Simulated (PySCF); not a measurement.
# Finite-field polarisability of Cr⁺ (chromium, charge +1)

[Ar] 3d5, high-spin 6S determinant. All numbers are calculated (PySCF 2.14, no relativity, point nucleus, in def2-TZVPPD (6s6p4d2f1g, 67 functions)). Frozen: [Ar]. Energy changes in a uniform field (μhartree):

```tsv
axis	F (au)	HF	MP2	CCSD	CCSD(T)
x	0.0052	-101.843	-116.480	-118.419	-120.626
x	0.0104	-408.482	-467.717	-475.815	-484.798
```

(1) Derive α along x at CCSD(T) from the two fields.

(2) And the mean polarisability at each level?

## Answers

(1) With ΔE = −αF²/2 − γF⁴/24, α = −(16 ΔE(F) − ΔE(2F))/(6F²) = 8.908 bohr³.

(2) HF 7.526, MP2 8.604, CCSD 8.746, CCSD(T) 8.908 bohr³.
